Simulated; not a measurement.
Relaxation of Cd(Et) (intended: SMILES C[CH2][Cd]; torsions set: Cd1-C2-C3-H6 = -60 deg). Method: PBE0-D3(BJ)/def2-TZVP with def2 ECPs, unrestricted.

Input:
```yaml
crystal:
  periodic: [false, false, false]
  atoms:
    - { symbol: Cd, position_ang: [1.0389, 1.9294, 1.344] }
    - { symbol: C, position_ang: [0.6939, -0.2426, 0.2043] }
    - { symbol: C, position_ang: [-0.7051, -0.0928, -0.3613] }
    - { symbol: H, position_ang: [0.7503, -1.0562, 0.9311] }
    - { symbol: H, position_ang: [1.4367, -0.3817, -0.5848] }
    - { symbol: H, position_ang: [-1.4345, 0.0781, 0.4374] }
    - { symbol: H, position_ang: [-1.0001, -0.9891, -0.9182] }
    - { symbol: H, position_ang: [-0.7799, 0.755, -1.0523] }
basis:
  gaussian: { orbitals: def2-TZVP }
hamiltonian:
  xc: pbe0
  dispersion: d3bj
magnetization:
  spin_polarized: true
  initial_magnetization: 1
relax:
  f_tol: 0.004
  max_steps: 150
  escape_saddle: false
```

Output:

```
[...]
integrals: 0.05 GiB planned
1000 factors; their error is unknown
mean field: 0.60 GiB planned
mean field evaluation 1: about -6705.2753 eV, gradient 4.7e1 eV
mean field evaluation 2: about -6646.1590 eV, gradient 9.6e1 eV
mean field evaluation 4: about -6717.1500 eV, gradient 7.3e0 eV
mean field evaluation 8: about -6717.3842 eV, gradient 1.1e-1 eV
mean field evaluation 16: about -6717.4539 eV, gradient 4.1e-3 eV
mean field -6717.45386102 eV, -246.8618761387 hartree, gradient 5.7e-5 eV, S^2 0.766687; 0 other end points of the search recorded, 0 dependent functions left out
the calculation of the forces begins
reference -6717.45389239 eV, -246.8618772917 hartree; 19, 18 occupied and 113, 114 virtual orbitals, 1000 factors
relax step   1: F+E_penalty+E_count = -6717.58981421 eV  Δ(F+E_penalty+E_count) = +0.000e0 eV  max|allowed force component| = 5.105e-1 eV/Å  Δτ_max = 0.0000 Å  (33 SCF iters, accepted)
these checks for a lower state are left out or cut short: starts, cluster_reference, orbital_swaps, neighbouring_geometries, increment
integrals: 0.05 GiB planned
1000 factors; their error is unknown
mean field: 0.60 GiB planned
mean field -6717.55664537 eV, -246.8656533941 hartree, gradient 5.0e-5 eV, S^2 0.763894; 0 other end points of the search recorded, 0 dependent functions left out
the calculation of the forces begins
reference -6717.55667687 eV, -246.8656545514 hartree; 19, 18 occupied and 113, 114 virtual orbitals, 1000 factors
relax step   2: F+E_penalty+E_count = -6717.68512962 eV  Δ(F+E_penalty+E_count) = -9.532e-2 eV  max|allowed force component| = 2.631e-1 eV/Å  Δτ_max = 0.1946 Å  (35 SCF iters, accepted)
these checks for a lower state are left out or cut short: starts, cluster_reference, orbital_swaps, neighbouring_geometries, increment
integrals: 0.05 GiB planned
1000 factors; their error is unknown
mean field: 0.60 GiB planned
mean field evaluation 32: about -6717.5647 eV, gradient 2.3e-4 eV
mean field -6717.56465026 eV, -246.8659475680 hartree, gradient 8.5e-6 eV, S^2 0.763725; 0 other end points of the search recorded, 0 dependent functions left out
the calculation of the forces begins
reference -6717.56468173 eV, -246.8659487248 hartree; 19, 18 occupied and 113, 114 virtual orbitals, 1000 factors
relax step   3: F+E_penalty+E_count = -6717.69309766 eV  Δ(F+E_penalty+E_count) = -7.968e-3 eV  max|allowed force component| = 1.105e-1 eV/Å  Δτ_max = 0.0480 Å  (37 SCF iters, accepted)
these checks for a lower state are left out or cut short: starts, cluster_reference, orbital_swaps, neighbouring_geometries, increment
integrals: 0.05 GiB planned
1000 factors; their error is unknown
mean field: 0.60 GiB planned
mean field -6717.56717496 eV, -246.8660403491 hartree, gradient 1.6e-5 eV, S^2 0.763325; 0 other end points of the search recorded, 0 dependent functions left out
the calculation of the forces begins
reference -6717.56720642 eV, -246.8660415054 hartree; 19, 18 occupied and 113, 114 virtual orbitals, 1000 factors
relax step   4: F+E_penalty+E_count = -6717.69483057 eV  Δ(F+E_penalty+E_count) = -1.733e-3 eV  max|allowed force component| = 2.863e-2 eV/Å  Δτ_max = 0.0192 Å  (36 SCF iters, accepted)
these checks for a lower state are left out or cut short: starts, cluster_reference, orbital_swaps, neighbouring_geometries, increment
integrals: 0.05 GiB planned
1000 factors; their error is unknown
mean field: 0.60 GiB planned
mean field -6717.56781415 eV, -246.8660638391 hartree, gradient 1.1e-5 eV, S^2 0.763071; 0 other end points of the search recorded, 0 dependent functions left out
the calculation of the forces begins
reference -6717.56784562 eV, -246.8660649954 hartree; 19, 18 occupied and 113, 114 virtual orbitals, 1000 factors
relax step   5: F+E_penalty+E_count = -6717.69500065 eV  Δ(F+E_penalty+E_count) = -1.701e-4 eV  max|allowed force component| = 6.677e-3 eV/Å  Δτ_max = 0.0067 Å  (36 SCF iters, accepted)
these checks for a lower state are left out or cut short: starts, cluster_reference, orbital_swaps, neighbouring_geometries, increment
integrals: 0.05 GiB planned
1000 factors; their error is unknown
mean field: 0.60 GiB planned
mean field -6717.56778451 eV, -246.8660627498 hartree, gradient 1.7e-5 eV, S^2 0.763078; 0 other end points of the search recorded, 0 dependent functions left out
the calculation of the forces begins
reference -6717.56781598 eV, -246.8660639062 hartree; 19, 18 occupied and 113, 114 virtual orbitals, 1000 factors
relax step   6: F+E_penalty+E_count = -6717.69500668 eV  Δ(F+E_penalty+E_count) = -6.027e-6 eV  max|allowed force component| = 1.063e-3 eV/Å  Δτ_max = 0.0012 Å  (37 SCF iters, accepted)
integrals: 0.05 GiB planned
1000 factors; their error is unknown
mean field: 0.60 GiB planned
mean field evaluation 64: about -6705.8958 eV, gradient 4.7e1 eV
mean field -6717.56778451 eV, -246.8660627498 hartree, gradient 1.7e-5 eV, S^2 0.763078; 1 other end points of the search recorded, 0 dependent functions left out
the calculation of the forces begins
reference -6717.56781598 eV, -246.8660639062 hartree; 19, 18 occupied and 113, 114 virtual orbitals, 1000 factors
Total energy: -6717.69503814 eV, -246.8707392345 hartree
Atom 0 at     1.214713     1.763546     1.350259 Å, force    -0.000088    -0.000307     0.000038 eV/Å
Atom 1 at     0.646201    -0.177882     0.211582 Å, force     0.001063    -0.000574     0.000015 eV/Å
Atom 2 at    -0.737711    -0.104243    -0.381021 Å, force    -0.000503    -0.000411    -0.000611 eV/Å
Atom 3 at     0.763084    -0.943612     0.979120 Å, force    -0.000332     0.000466     0.000107 eV/Å
Atom 4 at     1.444414    -0.259501    -0.526879 Å, force    -0.000543     0.000419    -0.000107 eV/Å
Atom 5 at    -1.505765     0.038358     0.383111 Å, force    -0.000023     0.000273     0.000132 eV/Å
Atom 6 at    -0.989774    -1.029658    -0.916165 Å, force     0.000257    -0.000121     0.000328 eV/Å
Atom 7 at    -0.834961     0.713093    -1.099808 Å, force     0.000167     0.000254     0.000097 eV/Å
Dipole moment:    -0.034015    -0.098989    -0.060339 e Å
```

Vibrations at the relaxed geometry, end of the output:

```
Total energy: -6717.69503729 eV, -246.8707392033 hartree
Atom 0 at     1.214713     1.763545     1.350259 Å, force    -0.000063    -0.000348     0.000028 eV/Å
Atom 1 at     0.646201    -0.177882     0.211582 Å, force     0.000899    -0.000527    -0.000041 eV/Å
Atom 2 at    -0.737711    -0.104244    -0.381021 Å, force    -0.000242    -0.000446    -0.000509 eV/Å
Atom 3 at     0.763084    -0.943612     0.979120 Å, force    -0.000316     0.000474     0.000104 eV/Å
Atom 4 at     1.444414    -0.259501    -0.526879 Å, force    -0.000534     0.000420    -0.000087 eV/Å
Atom 5 at    -1.505765     0.038358     0.383111 Å, force    -0.000092     0.000288     0.000099 eV/Å
Atom 6 at    -0.989774    -1.029658    -0.916165 Å, force     0.000247    -0.000123     0.000323 eV/Å
Atom 7 at    -0.834961     0.713093    -1.099808 Å, force     0.000100     0.000263     0.000083 eV/Å
Dipole moment:    -0.034013    -0.098986    -0.060337 e Å
Vibrations: 155.58 202.44 277.49 564.49 873.57 885.58 1025.63 1083.91 1229.58 1397.41 1453.32 1482.81 1485.83 3008.85 3077.08 3087.03 3111.82 3154.73 cm⁻¹, zero-point energy 1.708325 eV
```

Outcome: the intended bonds are there; minimum. Spin–orbit coupling is left out, which matters for heavy atoms. The multiplicity was held at 2; other spin states were not compared, and one may lie lower. <S²> = 0.76. Bonds are judged by distance (1.2 times the sum of covalent radii, 1.32 for bridging hydrogen, 1.5 where pieces are held stiffly; atoms across a flat four-ring of two O, N, S or halogen bridges, and doubly bridged s-block atoms, are not joined).
